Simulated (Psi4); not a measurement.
Cl3FSi (SMILES F[Si](Cl)(Cl)Cl), singlet, geometry from GFN2-xTB.

Psi4 was given this input:
```
memory 2 GB

molecule mol {
0 1
F     0.061623    0.014588    1.787635
Si    0.006155    0.001457    0.178552
Cl    1.738664   -0.783907   -0.418474
Cl   -0.212677    1.904760   -0.373149
Cl   -1.563680   -1.129777   -0.301814
}

set {
  basis def2-svp
  reference rhf
  freeze_core true
}

energy('fno-ccsd(t)')
print_variables()
```

Problem. Estimate the number of basis functions that FNO-CCSD(T)/def2-SVP in Psi4 returns for this input.

Solution. 86

Problem. What is the computed nuclear repulsion energy (FNO-CCSD(T)/def2-SVP)?

Solution. 453.2378 Eh
